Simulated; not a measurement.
Reactions of CH7AlBFSi, SMILES `CB(F)[SiH2][AlH2]`.

Isolated molecules relaxed with PBE0-D4/def2-TZVP; ΔE leaves out vibrations. CCSD(T)/CBS adds triple-zeta CCSD(T) − MP2 to the extrapolated MP2 energy (def2 sets, frozen cores). This one scheme is used for every species. Functionals use def2-TZVPP. For Br outer-core shells are correlated without core-valence functions, which leaves a few kJ/mol of doubt a bond. Scalar relativity is left out up to krypton. Each species was taken in one conformer, which may not be the lowest. Close contacts that the SMILES don't draw, and that count in the energies: O···B 1.68 Å in `BCO`.

```
                                                     reaction  ωB97X-V (kJ/mol)  CCSD(T)/CBS(def2) (kJ/mol)
          `CB(F)[SiH2][AlH2]` + H₂ → `CB(F)[SiH3]` + `[AlH3]`                -7                          -1
      `CB(F)[SiH2][AlH2]` + `BCO` → `BCO[SiH2][AlH2]` + `CBF`               -85                         -85
          `CB(F)[SiH2][AlH2]` + H₂O → `O[SiH2][AlH2]` + `CBF`               -89                         -85
          `CB(F)[SiH2][AlH2]` + NH₃ → `N[SiH2][AlH2]` + `CBF`               -48                         -46
     `CB(F)[SiH2][AlH2]` + CH₃OH → `COB(C)F` + `[AlH2][SiH3]`              -161                        -160
  `CB(F)[SiH2][AlH2]` + ethanol → `CCOB(C)F` + `[AlH2][SiH3]`              -168                        -168
`CB(F)[SiH2][AlH2]` + `C=CBr` → `CB[SiH2][AlH2]` + `C=C(F)Br`               217                         226
             `CB(F)[SiH2][AlH2]` → `C[B](F)[AlH2]` + `[SiH2]`               278                         268
```

Largest T1 diagnostic: 0.014, for `CB[SiH2][AlH2]`.

Wall-clock times of runs on species here (2 to 14 atoms): PBE0-D4/def2-TZVPP single point (21 runs), 0.05 to 5.5 s each on 2 to 4 threads, plus one NVIDIA H100 GPU for one of the runs; PBE0-D4/def2-TZVP vibrational analysis (17 runs), 0.15 s to 4.4 min each on 2 to 4 threads. They ran on various AMD EPYC and Arm Neoverse processors (where recorded). Some hosts and some GPUs were shared, so the times are rough. The program was a development build.
